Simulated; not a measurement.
A geometry relaxed with B3LYP-D3(BJ)/def2-TZVP run with an electronic-structure code, charge 1, multiplicity 3:

```xyz
6

N      1.1501    -0.2091    -0.0335
Si    -0.6212     0.1129     0.0183
H      2.1599    -0.3927    -0.0637
H     -1.1249    -0.9505    -0.8752
H     -0.8941    -0.0538     1.4608
H     -0.6698     1.4931    -0.5067
```

**Question.** Write the SMILES and the bond lengths and angles.

**Answer.** `[NH+][SiH3]`
Bonded distances (Å): N1–Si2 1.801, N1–H3 1.027, Si2–H4 1.477, Si2–H5 1.477, Si2–H6 1.477. Bond angles (°): Si2–N1–H3 180.0, N1–Si2–H4 100.9, N1–Si2–H5 100.9, N1–Si2–H6 100.9, H4–Si2–H5 116.5, H4–Si2–H6 116.5, H5–Si2–H6 116.5.
